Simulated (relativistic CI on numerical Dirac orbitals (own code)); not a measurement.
# Inner-shell lines of Pm XXVI

Method of calculation: Dirac-Coulomb-Breit CI, orbitals from a KLI potential per configuration, model QED (radiative potential, 1s self-energy scaled to tabulated hydrogen-like ionisation energies), valence Slater integrals scaled by 0.9 (own radial code, finite nucleus).

Configurations in the expansion (outside the closed core [Ne] 3s2 3d10 4s2 4p6): 3p⁶, 3p⁵4d, 3p⁵5s, 3p⁵5d. Levels of other configurations are missing.

The table holds the strongest lines. The upper levels have an inner-shell vacancy. Auger decay, open to those above the ionisation limit, is not computed, and radiative decays to configurations outside the model are missing too. Absolute energies can be off by a few tenths of a per cent, so close lines can change order. LS names give the leading component, which can be well under half, for lower levels too. Brackets number the levels in order of energy.

| E (eV) | Upper | Lower | A (s⁻¹) | gA (s⁻¹) |
| --- | --- | --- | --- | --- |
| 1328.87 | 3p⁵4d ³P°1 [3] | 3p⁶ ¹S0 [1] | 1.96e+11 | 5.89e+11 |
| 1337.14 | 3p⁵4d ¹P°1 [8] | 3p⁶ ¹S0 [1] | 2.57e+13 | 7.71e+13 |
| 1447.10 | 3p⁵4d ³D°1 [11] | 3p⁶ ¹S0 [1] | 1.18e+13 | 3.53e+13 |
| 1584.87 | 3p⁵5s ¹P°1 [15] | 3p⁶ ¹S0 [1] | 1.83e+12 | 5.50e+12 |
| 1677.96 | 3p⁵5d ³P°1 [17] | 3p⁶ ¹S0 [1] | 6.11e+10 | 1.83e+11 |
| 1681.20 | 3p⁵5d ¹P°1 [22] | 3p⁶ ¹S0 [1] | 1.26e+13 | 3.78e+13 |
| 1700.76 | 3p⁵5s ³P°1 [25] | 3p⁶ ¹S0 [1] | 5.74e+11 | 1.72e+12 |
| 1794.94 | 3p⁵5d ³D°1 [27] | 3p⁶ ¹S0 [1] | 5.89e+12 | 1.77e+13 |

Timing: the calculation behind this took 0.22 s on one thread (processor not recorded).
